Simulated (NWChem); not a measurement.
```json
[
 {"": "A", "SMILES": "O[Si](O)(F)F", "formula": "SiH2O2F2", "geometry optimised at": "PBE0/def2-SVP"},
 {"": "B", "SMILES": "C#CC(=C)C", "formula": "C5H6", "geometry optimised at": "PBE0/def2-SVP"},
 {"": "C", "SMILES": "[ZnH][CH3]", "formula": "CH4Zn", "geometry optimised at": "PBE-D3(BJ)/def2-SVP"},
 {"": "D", "SMILES": "O[SiH2]F", "formula": "SiH3OF", "geometry optimised at": "B3LYP/6-31G* (spherical d)"}
]
```

Question: Rank by vertical ionisation energy (ΔSCF), lowest first, as NWChem gives it at B3LYP/def2-SVPD. Flexible species stand in one conformer each, which need not be the lowest.

Answer: B (9.03 eV), C (9.85 eV), D (11.95 eV), A (12.81 eV)
